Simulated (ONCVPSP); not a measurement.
## Fr (Z = 87), ONCV: configuration errors across variants

```json
{"Element": "francium", "Generator": "ONCVPSP 4.0.1", "Type": "optimised norm-conserving Vanderbilt (ONCV)", "Functional": "revPBE", "Relativity": "scalar-relativistic", "Frozen core": "[Xe] 4f14 5d10", "Valence charge": "9", "Reference configuration": "6s2 6p6 7s0.5 7p0.5", "Partial waves": "6s+7s: rc 3.20 bohr, ncon 4, nbas 9, qcut 4.2 1/bohr, 2 projectors; 6p+7p: rc 4.00 bohr, ncon 4, nbas 8, qcut 3.8 1/bohr, 2 projectors; d scattering state at 0.29 Ha: rc 4.25 bohr, ncon 4, nbas 7, qcut 2.2 1/bohr, 2 projectors, debl 3.7 Ha", "Local potential": "polynomial inside 2.40 bohr (lpopt 5, dvloc0 0 Ha)", "Core correction": "Teter function, fcfact 5.25, rcfact 1.4"}
```

In the d channel the program set the typed energies aside and used 0.050, 3.750 Ha.

All-electron excitation energies from the reference (eV): (1) 6s2 6p6 7s1 7p0 -0.760; (2) 6s2 6p6 7s0 7p0 3.200; (3) 6s2 6p6 7s0.5 7p0 0.729; (4) 6s1 6p6 7s1 7p0 32.513.

Errors AE − PS in meV (a dash: test not solved or not reliable):

```csv
change,(1),(2),(3),(4),bound ghosts,GHOST(+) flags above zero
base,-0.1,-0.3,-0.2,-189,none,d
p: rc 2.92,-0.3,-0.7,-0.2,-232,none,d
p: rc 3.34,-0.3,-0.6,-0.2,-210,none,d
p: rc 3.56,-0.2,-0.5,-0.2,-201,none,d
p: rc 4.4,-0.1,-0.3,-0.2,-181,none,d
p: rc 5.02,-0.4,-1.2,-0.2,-165,none,d
p: rc 5.34,-1.2,-4.1,-0.3,-171,none,d
p: rc 5.7,-1.6,-5.8,-0.5,-188,none,"p, d"
```

(1) Give the same row for: p: rc 4.06.

## Answers

(1) -0.1, -0.3, -0.2, -188; bound ghosts: none; GHOST(+) flags above zero: d.

Run times: 9 timed runs behind this took 7.1 to 11 s of wall time each (median 7.6 s), on one thread (processor not recorded).
